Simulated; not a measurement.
All-electron atom: Hs15+ in [Rn] 5f7. Calculated with a radial shooting solver on a logarithmic mesh with Libxc functionals: Dirac Kohn-Sham, Slater X-alpha with alpha = 0.745, spin-unpolarised, spherical densities, point nucleus; open shells fill j = l - 1/2 first.

Spin-orbit splittings of the eigenvalues, e(l+1/2) - e(l-1/2), with zeta = 2 splitting/(2l+1) and mean radii in bohr:

shell,occ.,splitting (eV),zeta (eV),<r> j=l-1/2,<r> j=l+1/2
2p,6,8876,5918,0.03381,0.04653
3p,6,2131,1421,0.1055,0.1281
3d,10,379.2,151.7,0.1094,0.1157
4p,6,600.4,400.2,0.2398,0.2817
4d,10,100.4,40.16,0.2734,0.2847
4f,14,29.23,8.350,0.2641,0.2694
5p,6,172.1,114.7,0.4918,0.5710
5d,10,25.86,10.35,0.6021,0.6249
5f,7,5.830,1.666,0.7009,0.7127
6p,6,47.77,31.84,0.9734,1.112

The calculation behind this took 0.26 s (wall time) on one thread (processor not recorded).
